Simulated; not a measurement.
C$_{3}$H$_{6}$AlNO, SMILES `C=C1[NH][AlH][CH2]O1`, relaxed with RKS PBE-D4/def2-SVP from a rough embedded geometry. The force threshold is 0.03 eV/Å; the program also tests the step.

Charge 0, multiplicity 1.

Start:

```xyz
12

C    -0.274   -0.967    1.953
C    -0.027   -0.336    0.778
N     0.481   -1.046   -0.328
Al    0.583    0.096   -1.820
C    -0.136    1.625   -0.694
O    -0.301    1.026    0.587
H    -0.013   -1.993    2.076
H    -0.610   -0.367    2.749
H     0.612   -2.149   -0.366
H     0.152   -0.271   -3.231
H    -1.078    1.957   -1.080
H     0.611    2.425   -0.625
```

```
step  energy (eV)  largest force (eV/Å)  largest move (Å)
   1  -13322.9103                 2.336             0.000
   2  -13323.5704                 0.880             0.197
   3  -13323.7134                 0.412             0.195
   4  -13323.7444                 0.301             0.200
   5  -13323.7448                 0.219             0.061
   6  -13323.7508                 0.024             0.044
```

End:

```xyz
12

C    -0.185   -0.946    1.970
C    -0.038   -0.373    0.748
N     0.279   -1.041   -0.441
Al    0.341    0.060   -1.867
C    -0.168    1.577   -0.695
O    -0.191    0.986    0.620
H    -0.042   -2.025    2.105
H    -0.437   -0.321    2.836
H     0.415   -2.044   -0.316
H     0.670   -0.319   -3.375
H    -1.176    2.005   -0.916
H     0.532    2.442   -0.669
```

It took 11 s on 4 threads of a server CPU on a shared host, with 0.16 GiB of host memory at the peak.

Hardware for the timed runs behind this: 4 threads of Arm Neoverse V2. The machines were shared, and the program was a development build.
